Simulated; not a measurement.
Species: the lawrencium ion Lr37+. Configuration: [Kr] 4d10 4f14 5s2 5p4. Calculated with a radial shooting solver on a logarithmic mesh with Libxc functionals: scalar-relativistic Kohn-Sham, exchange-only LDA, spin-polarised, spherical densities, point nucleus; open shells are filled with parallel spins first (spin-orbit coupling, left out, can overturn this in heavy ions).

Unscreened Slater integrals over Kohn-Sham orbitals (hartree). They are taken over the spin-up orbitals.

F0(5p,5p): 1.6312
F2(5p,5p): 0.87419
F0(5p,5s): 1.7027
G1(5p,5s): 1.1071
F0(5p,4f): 1.9889
F2(5p,4f): 0.66441
G2(5p,4f): 0.19606
G4(5p,4f): 0.18721
F0(5s,5s): 1.7909
F0(5s,4f): 2.1403
G3(5s,4f): 0.24999
F0(4f,4f): 3.2243
F2(4f,4f): 1.6980
F4(4f,4f): 1.1053
F6(4f,4f): 0.80778

Derived for the open shells (J is the average intra-shell exchange parameter used in DFT+U). 5p: J = F2/5 = 0.1748 hartree.

Time and hardware: the calculation behind this took 0.28 s on one thread (processor not recorded).
